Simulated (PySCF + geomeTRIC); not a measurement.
All values below come from PBE0-D3(BJ)/def2-SVP in PySCF + geomeTRIC. fastk is a local helper that only speeds up exchange builds. No frequencies were computed at this level.

```python
import json, numpy as np
from pyscf import gto, dft
from fastk import lowrank_exchange
atoms = """
N     -9.418104    -0.988556     0.940233
C     -8.578602    -0.236136     0.737505
Ge    -7.131976     0.974155     0.399306
Ge    -5.044597    -0.203221     0.277830
Ge    -3.057573     1.076576    -0.174653
Ge    -0.933824    -0.046781    -0.241917
Ge     1.003609     1.256817    -0.814558
Ge     3.182749     0.241015    -0.873448
Ge     5.035679     1.631403    -1.512020
Ge     7.259873     0.723278    -1.510606
Ge     9.077599     2.141725    -2.141671
N     10.587734     1.134601    -2.142124
H     -7.573699     1.690887    -0.854299
H     -7.268598     1.987640     1.510394
H     -5.229744    -1.312455    -0.738500
H     -4.914800    -0.989415     1.567260
H     -3.019702     2.224065     0.820785
H     -3.298324     1.840943    -1.465650
H     -1.068633    -1.240697    -1.170556
H     -0.736979    -0.746062     1.091423
H      0.719490     1.933624    -2.144893
H      1.029721     2.465470     0.105572
H      3.115333    -0.987745    -1.763474
H      3.446359    -0.402717     0.476313
H      4.993097     2.885784    -0.656626
H      4.723923     2.218843    -2.878099
H      7.254805    -0.514130    -2.394270
H      7.526082     0.097758    -0.157073
H      9.380414     3.246945    -1.159916
H      8.827510     2.858204    -3.469389
H     10.545901     0.250965    -2.630644
H     11.447261     1.599403    -2.400579
"""
def scf(charge, spin, dm0=None):
    mol = gto.M(atom=atoms, basis='def2-svp', ecp={}, charge=charge, spin=spin, verbose=3, max_memory=5040)
    mf = dft.KS(mol, xc='pbe0').density_fit(auxbasis="def2-universal-jkfit")
    mf.disp = 'd3bj'
    mf.grids.level = 3
    mf.conv_tol = 1e-8
    mf.max_cycle = 60
    mf.kernel(dm0)
    if not mf.converged:
        mf = mf.newton().run(mf.mo_coeff, mf.mo_occ).undo_soscf()
    return mf
mf = scf(0, 0)
from pyscf.geomopt.geometric_solver import kernel as optimize
path = []
done, mol = optimize(mf, maxsteps=80, assert_convergence=False, callback=lambda env: path.append((env["energy"], bool(env["g_scanner"].converged))))
res = dict(converged=bool(done and path[-1][1]), energy=path[-1][0], path=[e for e, c in path], xyz=mol.atom_coords(unit="Angstrom").tolist(), nao=mol.nao)
json.dump(res, open("result.json", "w"))
```

Output:

```
converged SCF energy = -18847.7570035756
Geometry optimization cycle 1
converged SCF energy = -18847.757003575
cycle 1: E = -18847.7570036  dE = -18847.8  norm(grad) = 0.0724515
Geometry optimization cycle 2
converged SCF energy = -18847.7723944177
cycle 2: E = -18847.7723944  dE = -0.0153908  norm(grad) = 0.0372293
Geometry optimization cycle 3
converged SCF energy = -18847.7760535168
cycle 3: E = -18847.7760535  dE = -0.0036591  norm(grad) = 0.0188124
Geometry optimization cycle 4
converged SCF energy = -18847.7768371673
cycle 4: E = -18847.7768372  dE = -0.00078365  norm(grad) = 0.0043676
Geometry optimization cycle 5
converged SCF energy = -18847.7769154155
cycle 5: E = -18847.7769154  dE = -7.82482e-05  norm(grad) = 0.00209813
Geometry optimization cycle 6
converged SCF energy = -18847.7769700484
cycle 6: E = -18847.77697  dE = -5.46328e-05  norm(grad) = 0.00213396
Geometry optimization cycle 7
converged SCF energy = -18847.7769855691
cycle 7: E = -18847.7769856  dE = -1.55207e-05  norm(grad) = 0.00147713
Geometry optimization cycle 8
converged SCF energy = -18847.7769944639
cycle 8: E = -18847.7769945  dE = -8.8948e-06  norm(grad) = 0.000709285
Geometry optimization cycle 9
converged SCF energy = -18847.7769981447
cycle 9: E = -18847.7769981  dE = -3.68076e-06  norm(grad) = 0.000681446
Geometry optimization cycle 10
converged SCF energy = -18847.7770015721
cycle 10: E = -18847.7770016  dE = -3.42741e-06  norm(grad) = 0.000728754
Geometry optimization cycle 11
converged SCF energy = -18847.7770042225
cycle 11: E = -18847.7770042  dE = -2.65044e-06  norm(grad) = 0.000641426
Geometry optimization cycle 12
converged SCF energy = -18847.7770064271
cycle 12: E = -18847.7770064  dE = -2.20454e-06  norm(grad) = 0.00048003
Geometry optimization cycle 13
converged SCF energy = -18847.7770079864
cycle 13: E = -18847.777008  dE = -1.55934e-06  norm(grad) = 0.00042049
Geometry optimization cycle 14
converged SCF energy = -18847.7770090521
cycle 14: E = -18847.7770091  dE = -1.06569e-06  norm(grad) = 0.00036962
Geometry optimization cycle 15
converged SCF energy = -18847.777009647
cycle 15: E = -18847.7770096  dE = -5.94926e-07  norm(grad) = 0.000277345
Geometry optimization cycle 16
converged SCF energy = -18847.7770098265
cycle 16: E = -18847.7770098  dE = -1.79476e-07  norm(grad) = 0.000234896
Geometry optimization cycle 17
converged SCF energy = -18847.777010091
cycle 17: E = -18847.7770101  dE = -2.64517e-07  norm(grad) = 0.000217107
Geometry optimization cycle 18
converged SCF energy = -18847.777010238
cycle 18: E = -18847.7770102  dE = -1.46942e-07  norm(grad) = 0.000205469
Geometry optimization cycle 19
converged SCF energy = -18847.7770103292
cycle 19: E = -18847.7770103  dE = -9.12478e-08  norm(grad) = 0.000159801
Geometry optimization cycle 20
converged SCF energy = -18847.7770104299
cycle 20: E = -18847.7770104  dE = -1.00681e-07  norm(grad) = 0.00011191
Geometry optimization cycle 21
converged SCF energy = -18847.7770104866
cycle 21: E = -18847.7770105  dE = -5.67306e-08  norm(grad) = 8.36195e-05
Geometry optimization cycle 22
converged SCF energy = -18847.7770105065
cycle 22: E = -18847.7770105  dE = -1.99288e-08  norm(grad) = 7.03957e-05
<class 'geometric.internal.Distance'> : 31
<class 'geometric.internal.Angle'> : 57
<class 'geometric.internal.LinearAngle'> : 2
<class 'geometric.internal.Dihedral'> : 78
<class 'geometric.internal.TranslationX'> : 1
<class 'geometric.internal.TranslationY'> : 1
<class 'geometric.internal.TranslationZ'> : 1
<class 'geometric.internal.RotationA'> : 1
<class 'geometric.internal.RotationB'> : 1
<class 'geometric.internal.RotationC'> : 1
Step    0 : Gradient = 1.281e-02/3.700e-02 (rms/max) Energy = -18847.7570035750
Step    1 : Displace = 8.680e-02/1.446e-01 (rms/max) Trust = 1.000e-01 (=) Grad = 6.581e-03/1.336e-02 (rms/max) E (change) = -18847.7723944177 (-1.539e-02) Quality = 1.162
Step    2 : Displace = 7.562e-02/1.225e-01 (rms/max) Trust = 1.414e-01 (+) Grad = 3.326e-03/5.989e-03 (rms/max) E (change) = -18847.7760535168 (-3.659e-03) Quality = 1.335
Step    3 : Displace = 4.643e-02/7.034e-02 (rms/max) Trust = 2.000e-01 (+) Grad = 7.721e-04/2.246e-03 (rms/max) E (change) = -18847.7768371673 (-7.837e-04) Quality = 1.099
Step    4 : Displace = 1.167e-02/1.919e-02 (rms/max) Trust = 2.828e-01 (+) Grad = 3.709e-04/1.075e-03 (rms/max) E (change) = -18847.7769154155 (-7.825e-05) Quality = 1.471
Step    5 : Displace = 1.973e-02/3.372e-02 (rms/max) Trust = 3.000e-01 (+) Grad = 3.772e-04/9.346e-04 (rms/max) E (change) = -18847.7769700484 (-5.463e-05) Quality = 1.194
Step    6 : Displace = 1.241e-02/2.073e-02 (rms/max) Trust = 3.000e-01 (=) Grad = 2.611e-04/6.231e-04 (rms/max) E (change) = -18847.7769855691 (-1.552e-05) Quality = 1.267
Step    7 : Displace = 1.296e-02/2.160e-02 (rms/max) Trust = 3.000e-01 (=) Grad = 1.254e-04/3.629e-04 (rms/max) E (change) = -18847.7769944639 (-8.895e-06) Quality = 1.023
Step    8 : Displace = 8.581e-03/1.504e-02 (rms/max) Trust = 3.000e-01 (=) Grad = 1.205e-04/2.994e-04 (rms/max) E (change) = -18847.7769981447 (-3.681e-06) Quality = 0.985
Step    9 : Displace = 1.133e-02/2.134e-02 (rms/max) Trust = 3.000e-01 (=) Grad = 1.288e-04/2.998e-04 (rms/max) E (change) = -18847.7770015721 (-3.427e-06) Quality = 0.838
Step   10 : Displace = 1.181e-02/2.375e-02 (rms/max) Trust = 3.000e-01 (=) Grad = 1.134e-04/3.162e-04 (rms/max) E (change) = -18847.7770042225 (-2.650e-06) Quality = 0.781
Step   11 : Displace = 1.237e-02/2.583e-02 (rms/max) Trust = 3.000e-01 (=) Grad = 8.486e-05/2.643e-04 (rms/max) E (change) = -18847.7770064271 (-2.205e-06) Quality = 0.746
Step   12 : Displace = 1.081e-02/2.228e-02 (rms/max) Trust = 3.000e-01 (=) Grad = 7.433e-05/2.083e-04 (rms/max) E (change) = -18847.7770079864 (-1.559e-06) Quality = 0.767
Step   13 : Displace = 9.815e-03/1.907e-02 (rms/max) Trust = 3.000e-01 (=) Grad = 6.534e-05/1.464e-04 (rms/max) E (change) = -18847.7770090521 (-1.066e-06) Quality = 0.751
Step   14 : Displace = 9.227e-03/1.681e-02 (rms/max) Trust = 3.000e-01 (=) Grad = 4.903e-05/1.496e-04 (rms/max) E (change) = -18847.7770096470 (-5.949e-07) Quality = 0.588
Step   15 : Displace = 8.886e-03/1.546e-02 (rms/max) Trust = 3.000e-01 (=) Grad = 4.152e-05/1.162e-04 (rms/max) E (change) = -18847.7770098265 (-1.795e-07) Quality = 0.238
Step   16 : Displace = 4.076e-03/7.930e-03 (rms/max) Trust = 4.443e-03 (-) Grad = 3.838e-05/1.242e-04 (rms/max) E (change) = -18847.7770100910 (-2.645e-07) Quality = 0.477
Step   17 : Displace = 4.513e-03/9.052e-03 (rms/max) Trust = 4.443e-03 (=) Grad = 3.632e-05/1.007e-04 (rms/max) E (change) = -18847.7770102380 (-1.469e-07) Quality = 0.212
Step   18 : Displace = 2.275e-03/4.565e-03 (rms/max) Trust = 2.222e-03 (-) Grad = 2.825e-05/8.209e-05 (rms/max) E (change) = -18847.7770103292 (-9.125e-08) Quality = 0.225
Step   19 : Displace = 1.105e-03/2.015e-03 (rms/max) Trust = 1.111e-03 (-) Grad = 1.978e-05/4.681e-05 (rms/max) E (change) = -18847.7770104299 (-1.007e-07) Quality = 0.350
Step   20 : Displace = 1.120e-03/2.261e-03 (rms/max) Trust = 1.111e-03 (=) Grad = 1.478e-05/3.267e-05 (rms/max) E (change) = -18847.7770104866 (-5.673e-08) Quality = 0.216
Step   21 : Displace = 5.487e-04/1.061e-03 (rms/max) Trust = 5.554e-04 (-) Grad = 1.244e-05/2.479e-05 (rms/max) E (change) = -18847.7770105065 (-1.993e-08) Quality = 0.157
Converged! =D
```

Cost: roughly 110 core-minutes.
